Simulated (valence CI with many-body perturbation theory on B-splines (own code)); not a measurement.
## Level structure of Md²⁰⁺

Method: configuration interaction combined with many-body perturbation theory (CI+MBPT): three valence electrons over a frozen Dirac-Fock core [Xe] 4f14 5d10, radial functions for each j: 7 s, 7 p, 7 d, 7 f, 4 g, 2 h, with the one-electron correlation potential Σ1 (screened to all orders), the two-electron term Σ2, the three-electron term Σ3, Breit, model QED; selected single and double excitations, second order for the rest, scaled by the run's own slope (own B-spline code, finite nucleus).

No measured levels were compared; by estimate terms of the open shell hold to a few per cent of their energy, and close levels can change places; configurations with another count of f electrons can be misplaced by thousands of cm⁻¹. Excitations out of the core, of the other parity, are not computed and may begin above about 119 eV (a cautious bound); beyond it only levels of the ground parity were kept, without lifetimes.

Levels 181 to 201 of 201, with energies above the lowest level, (5f5/2 6s^2) J=5/2. "Leading %" is the weight of the configuration and term that name the level; weights of strongly mixed levels are sums over their largest components and can fall short. In the jj column 3d3/2^4 stands for four electrons in 3d with j = 3/2. Lifetimes count E1, E2, E3, M1 and M2 decay at the calculated energies, and are blank where another channel may lead or the interval is too uncertain; long ones can be off by a factor of two.

| No. | Configuration | Term | J | E (cm⁻¹) | Leading % | Leading jj | Second component | Lifetime |
| --- | --- | --- | --- | --- | --- | --- | --- | --- |
| 181 | 5f6p² | ²G° | 7/2 | 866200 | 43 | 5f7/2 6p1/2 6p3/2 (86 %) | 35 % 5f6p² ⁴D° | 10.0 ps |
| 182 | 5f6p² | ²F° | 7/2 | 872090 | 70 | 5f7/2 6p1/2 6p3/2 (93 %) | 10 % 5f6p² ⁴F° | 15.2 ps |
| 183 | 5f6p² | ²G° | 9/2 | 873980 | 67 | 5f7/2 6p1/2 6p3/2 (90 %) | 13 % 5f6p² ²H° | 15.7 ps |
| 184 | 5f6p² | ²H° | 11/2 | 876380 | 60 | 5f7/2 6p1/2 6p3/2 (95 %) | 36 % 5f6p² ⁴G° | 14.9 ps |
| 185 | 5f6p² | ²P° | 3/2 | 885620 | 50 | 5f7/2 6p1/2 6p3/2 (93 %) | 34 % 5f6p² ²D° | 14.8 ps |
| 186 | 5f6p² | ²F° | 5/2 | 886820 | 48 | 5f7/2 6p1/2 6p3/2 (96 %) | 28 % 5f6p² ²D° | 12.3 ps |
| 187 | 6s²6d | ²D | 5/2 | 902370 | 92 | 6s^2 6d5/2 (92 %) | 7 % 6s6p² ⁴P | 5.04 ps |
| 188 | 5f6s6d | ⁴H° | 7/2 | 973440 | 81 | 5f5/2 6s 6d3/2 (99 %) | 14 % 5f6s6d ²G° |  |
| 189 | 5f6s6d | ⁴G° | 5/2 | 974070 | 70 | 5f5/2 6s 6d3/2 (96 %) | 13 % 5f6s6d ²F° |  |
| 190 | 5f6s6d | ⁴F° | 3/2 | 974800 | 68 | 5f5/2 6s 6d3/2 (95 %) | 24 % 5f6s6d ²D° |  |
| 191 | 5f6s6d | ⁴F° | 5/2 | 981360 | 34 | 5f5/2 6s 6d3/2 (91 %) | 27 % 5f6s6d ²D° |  |
| 192 | 5f6s6d | ⁴H° | 9/2 | 982860 | 51 | 5f5/2 6s 6d3/2 (89 %) | 22 % 5f6s6d ²G° |  |
| 193 | 5f6s6d | ⁴G° | 7/2 | 983040 | 52 | 5f5/2 6s 6d3/2 (87 %) | 17 % 5f6s6d ²G° |  |
| 194 | 5f6s6d | ⁴D° | 1/2 | 991850 | 66 | 5f5/2 6s 6d3/2 (88 %) | 25 % 5f6s6d ²P° |  |
| 195 | 5f6s6d | ⁴D° | 3/2 | 993600 | 25 | 5f5/2 6s 6d3/2 (59 %) | 14 % 6p³ ²P° |  |
| 196 | 6p³ | ²P° | 3/2 | 995650 | 29 | 6p1/2^2 6p3/2 (63 %) | 18 % 6p³ ²D° |  |
| 197 | 5f6s6d | ⁴G° | 9/2 | 1002600 | 38 | 5f7/2 6s 6d3/2 (96 %) | 25 % 5f6s6d ⁴F° |  |
| 198 | 5f6s6d | ⁴F° | 7/2 | 1003000 | 39 | 5f7/2 6s 6d3/2 (91 %) | 19 % 5f6s6d ⁴D° |  |
| 199 | 5f6s6d | ⁴D° | 5/2 | 1010100 | 27 | 5f7/2 6s 6d3/2 (94 %) | 24 % 5f6s6d ⁴P° |  |
| 200 | 5f6s6d | ²G° | 7/2 | 1012600 | 42 | 5f7/2 6s 6d3/2 (88 %) | 14 % 5f6s6d ⁴F° |  |
| 201 | 5f6s6d | ⁴H° | 11/2 | 1013400 | 65 | 5f7/2 6s 6d3/2 (84 %) | 18 % 5f6s6d ²H° |  |

Where two levels of one J and parity lie close, their mixing, g and order are uncertain.

Cost: the calculation behind this took 1.7 min (wall time) on one thread of Intel Xeon at 2.3 GHz. The host was shared with other jobs, which can slow a run.
